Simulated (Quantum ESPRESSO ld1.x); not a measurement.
ld1.x (Quantum ESPRESSO 7.5) input

```
 &input
    zed=96.0,
    iswitch=1,
    rel=2,
    dft='PBESOL',
    config='[Rn] 5f7 7s2 6d0 7p0',
    rel_dist='average',
    verbosity='high',
    lsmall=.true.,
    prefix='ld1',
    max_out_wfc=37,
    file_charge='ld1.rho',
 /
```

It prints (banner and zero overlaps left out):

```
     Program LD1 v.7.5 starts

     --------------------------- All-electron run ----------------------------

     dirac relativistic calculation

     atomic number is 96.00
     dft =PBESOL   lsd =0 sic =0 latt =0  beta=0.20 tr2=1.0E-14
     Exchange-correlation= PBESOL
                           (   1   4  10   8   0   0   0)
     mesh =2147 r(mesh) =  99.84828 a.u. xmin = -8.00 dx = 0.00800
     1 Ry =  13.60569312 eV, c = 137.03599908

     n l j   nl                  e(Ry)          e(Ha)          e(eV)
     Spin orbit split results
     1 0 0.5 1S 1( 2.00)   -9452.662584771   -4726.331292386-128610.0263236
     2 0 0.5 2S 1( 2.00)   -1795.044075653    -897.522037827 -24422.8188356
     2 1 0.5 2P 1( 2.00)   -1732.650211289    -866.325105644 -23573.9070643
     2 1 1.5 2P 1( 4.00)   -1384.106992848    -692.053496424 -18831.7349941
     3 0 0.5 3S 1( 2.00)    -459.862534551    -229.931267276  -6256.7485239
     3 1 0.5 3P 1( 2.00)    -431.621808044    -215.810904022  -5872.5138654
     3 1 1.5 3P 1( 4.00)    -350.406336824    -175.203168412  -4767.5210872
     4 0 0.5 4S 1( 2.00)    -120.653310237     -60.326655118  -1641.5719134
     4 1 0.5 4P 1( 2.00)    -107.799199661     -53.899599830  -1466.6828295
     4 1 1.5 4P 1( 4.00)     -86.162700296     -43.081350148  -1172.3032589
     3 2 1.5 3D 1( 4.00)    -306.685309880    -153.342654940  -4172.6662116
     3 2 2.5 3D 1( 6.00)    -290.633591870    -145.316795935  -3954.2714622
     5 0 0.5 5S 1( 2.00)     -27.937517700     -13.968758850   -380.1092924
     5 1 0.5 5P 1( 2.00)     -22.789583307     -11.394791654   -310.0680769
     5 1 1.5 5P 1( 4.00)     -17.388617116      -8.694308558   -236.5841883
     4 2 1.5 4D 1( 4.00)     -66.009273761     -33.004636880   -898.1019221
     4 2 2.5 4D 1( 6.00)     -62.094107334     -31.047053667   -844.8333691
     6 0 0.5 6S 1( 2.00)      -4.675810057      -2.337905029    -63.6176367
     5 2 1.5 5D 1( 4.00)      -9.899318107      -4.949659054   -134.6870843
     5 2 2.5 5D 1( 6.00)      -9.093921235      -4.546960618   -123.7291016
     4 3 2.5 4F 1( 6.00)     -35.549259698     -17.774629849   -483.6723182
     4 3 3.5 4F 1( 8.00)     -34.492052345     -17.246026172   -469.2882794
     6 1 0.5 6P 1( 2.00)      -3.150888220      -1.575444110    -42.8700182
     6 1 1.5 6P 1( 4.00)      -2.266785857      -1.133392929    -30.8411928
     5 3 2.5 5F 1( 3.00)      -1.117250070      -0.558625035    -15.2009616
     5 3 3.5 5F 1( 4.00)      -1.013928450      -0.506964225    -13.7951993
     7 0 0.5 7S 1( 2.00)      -0.776008028      -0.388004014    -10.5581271
     6 2 1.5 6D 1( 0.00)      -0.675673367      -0.337836684     -9.1930045
     6 2 2.5 6D 1( 0.00)      -0.620363072      -0.310181536     -8.4404696
     7 1 0.5 7P 1( 0.00)      -0.499082387      -0.249541193     -6.7903618
     7 1 1.5 7P 1( 0.00)      -0.408122392      -0.204061196     -5.5527880
     Averaged results
     1 0     1S 1( 2.00)   -9452.662584771   -4726.331292386-128610.0263236
     2 0     2S 1( 2.00)   -1795.044075653    -897.522037827 -24422.8188356
     2 1     2P 1( 6.00)   -1500.288065662    -750.144032831 -20412.4590175
     3 0     3S 1( 2.00)    -459.862534551    -229.931267276  -6256.7485239
     3 1     3P 1( 6.00)    -377.478160564    -188.739080282  -5135.8520133
     4 0     4S 1( 2.00)    -120.653310237     -60.326655118  -1641.5719134
     4 1     4P 1( 6.00)     -93.374866751     -46.687433375  -1270.4297824
     3 2     3D 1(10.00)    -297.054279074    -148.527139537  -4041.6293620
     5 0     5S 1( 2.00)     -27.937517700     -13.968758850   -380.1092924
     5 1     5P 1( 6.00)     -19.188939179      -9.594469590   -261.0788178
     4 2     4D 1(10.00)     -63.660173905     -31.830086952   -866.1407903
     6 0     6S 1( 2.00)      -4.675810057      -2.337905029    -63.6176367
     5 2     5D 1(10.00)      -9.416079984      -4.708039992   -128.1122947
     4 3     4F 1(14.00)     -34.945141210     -17.472570605   -475.4528674
     6 1     6P 1( 6.00)      -2.561486645      -1.280743322    -34.8508012
     5 3     5F 1( 7.00)      -1.058209144      -0.529104572    -14.3976689
     7 0     7S 1( 2.00)      -0.776008028      -0.388004014    -10.5581271
     6 2     6D 1( 0.00)      -0.642487190      -0.321243595     -8.7414835
     7 1     7P 1( 0.00)      -0.438442390      -0.219221195     -5.9653126

     final scf error:  6.3E-15 reached in  39 iterations

     Etot =  -62717.353961 Ry,  -31358.676981 Ha, -853313.071482 eV

     Ekin =   78979.145526 Ry,   39489.572763 Ha, 1074566.017144 eV
     Encl = -163838.219251 Ry,  -81919.109625 Ha,-2229132.532943 eV
     Eh   =   23163.197128 Ry,   11581.598564 Ha,  315151.351865 eV
     Exc  =   -1021.477364 Ry,    -510.738682 Ha,  -13897.907549 eV
```

Run on one thread of a shared host, so times are rough (Intel(R) Xeon(R) Processor @ 2.60GHz): 1.1 s of CPU time, 1.1 s wall, 39 iterations on 2147 mesh points.
